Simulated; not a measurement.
Values are calculated unless marked as measured or tabulated.
U VIII, configuration [Hg] 6p5.

Level of theory: scalar-relativistic Kohn-Sham, PBEsol, spin-polarised, spherical densities, finite nucleus; open shells are filled with parallel spins first (spin-orbit coupling, left out, can overturn this in heavy ions); Fermi nuclear charge, rms radius 5.8571 fm (a radial shooting solver on a logarithmic mesh with Libxc functionals).

Energy parts (eV):
part                       energy
total                  -760409.82
kinetic                 892969.73
electron-nucleus      -1916073.56
Hartree                 275252.14
exchange-correlation    -12558.13

Orbitals (lengths in bohr, moments of r in powers of bohr):
[
 {"orbital": "1s up", "occ.": "1", "eigenvalue (eV)": "-115974.5", "<r^2>": "0.0002621", "<r>": "0.01366"},
 {"orbital": "1s down", "occ.": "1", "eigenvalue (eV)": "-115974.4", "<r^2>": "0.0002621", "<r>": "0.01366"},
 {"orbital": "2s up", "occ.": "1", "eigenvalue (eV)": "-21763.46", "<r^2>": "0.003915", "<r>": "0.05735"},
 {"orbital": "2s down", "occ.": "1", "eigenvalue (eV)": "-21763.43", "<r^2>": "0.003915", "<r>": "0.05735"},
 {"orbital": "2p up", "occ.": "3", "eigenvalue (eV)": "-18113.73", "<r^2>": "0.003497", "<r>": "0.05341"},
 {"orbital": "2p down", "occ.": "3", "eigenvalue (eV)": "-18113.68", "<r^2>": "0.003497", "<r>": "0.05341"},
 {"orbital": "3s up", "occ.": "1", "eigenvalue (eV)": "-5565.520", "<r^2>": "0.02507", "<r>": "0.1479"},
 {"orbital": "3s down", "occ.": "1", "eigenvalue (eV)": "-5565.484", "<r^2>": "0.02507", "<r>": "0.1479"},
 {"orbital": "3p up", "occ.": "3", "eigenvalue (eV)": "-4551.677", "<r^2>": "0.02686", "<r>": "0.1521"},
 {"orbital": "3p down", "occ.": "3", "eigenvalue (eV)": "-4551.637", "<r^2>": "0.02686", "<r>": "0.1521"},
 {"orbital": "3d up", "occ.": "5", "eigenvalue (eV)": "-3668.070", "<r^2>": "0.02237", "<r>": "0.1384"},
 {"orbital": "3d down", "occ.": "5", "eigenvalue (eV)": "-3668.033", "<r^2>": "0.02237", "<r>": "0.1384"},
 {"orbital": "4s up", "occ.": "1", "eigenvalue (eV)": "-1486.989", "<r^2>": "0.1158", "<r>": "0.3204"},
 {"orbital": "4s down", "occ.": "1", "eigenvalue (eV)": "-1486.933", "<r^2>": "0.1158", "<r>": "0.3204"},
 {"orbital": "4p up", "occ.": "3", "eigenvalue (eV)": "-1155.456", "<r^2>": "0.1351", "<r>": "0.3450"},
 {"orbital": "4p down", "occ.": "3", "eigenvalue (eV)": "-1155.397", "<r^2>": "0.1351", "<r>": "0.3450"},
 {"orbital": "4d up", "occ.": "5", "eigenvalue (eV)": "-820.6927", "<r^2>": "0.1474", "<r>": "0.3580"},
 {"orbital": "4d down", "occ.": "5", "eigenvalue (eV)": "-820.6280", "<r^2>": "0.1474", "<r>": "0.3579"},
 {"orbital": "4f up", "occ.": "7", "eigenvalue (eV)": "-465.9294", "<r^2>": "0.1469", "<r>": "0.3543"},
 {"orbital": "4f down", "occ.": "7", "eigenvalue (eV)": "-465.8624", "<r^2>": "0.1469", "<r>": "0.3542"},
 {"orbital": "5s up", "occ.": "1", "eigenvalue (eV)": "-401.4196", "<r^2>": "0.4942", "<r>": "0.6652"},
 {"orbital": "5s down", "occ.": "1", "eigenvalue (eV)": "-401.2811", "<r^2>": "0.4941", "<r>": "0.6652"},
 {"orbital": "5p up", "occ.": "3", "eigenvalue (eV)": "-298.1285", "<r^2>": "0.6247", "<r>": "0.7466"},
 {"orbital": "5p down", "occ.": "3", "eigenvalue (eV)": "-297.9886", "<r^2>": "0.6243", "<r>": "0.7464"},
 {"orbital": "5d up", "occ.": "5", "eigenvalue (eV)": "-188.5238", "<r^2>": "0.8523", "<r>": "0.8678"},
 {"orbital": "5d down", "occ.": "5", "eigenvalue (eV)": "-188.3121", "<r^2>": "0.8499", "<r>": "0.8667"},
 {"orbital": "6s up", "occ.": "1", "eigenvalue (eV)": "-129.3889", "<r^2>": "2.109", "<r>": "1.379"},
 {"orbital": "6s down", "occ.": "1", "eigenvalue (eV)": "-128.5398", "<r^2>": "2.103", "<r>": "1.377"},
 {"orbital": "6p up", "occ.": "3", "eigenvalue (eV)": "-100.1205", "<r^2>": "2.832", "<r>": "1.597"},
 {"orbital": "6p down", "occ.": "2", "eigenvalue (eV)": "-99.1620", "<r^2>": "2.835", "<r>": "1.598"}
]

The highest occupied level is 6p down at -99.162 eV. The density falls to 0.001 e/bohr^3 at r = 3.08 bohr. The spin density at the nucleus is -12.92 e/bohr^3 (1s -1.94, 2s 0.59, 3s 0.59, 4s 0.24, 5s 0.86, 6s -13.25).

Cost: the calculation behind this took 0.31 s of wall time on one thread (processor not recorded).
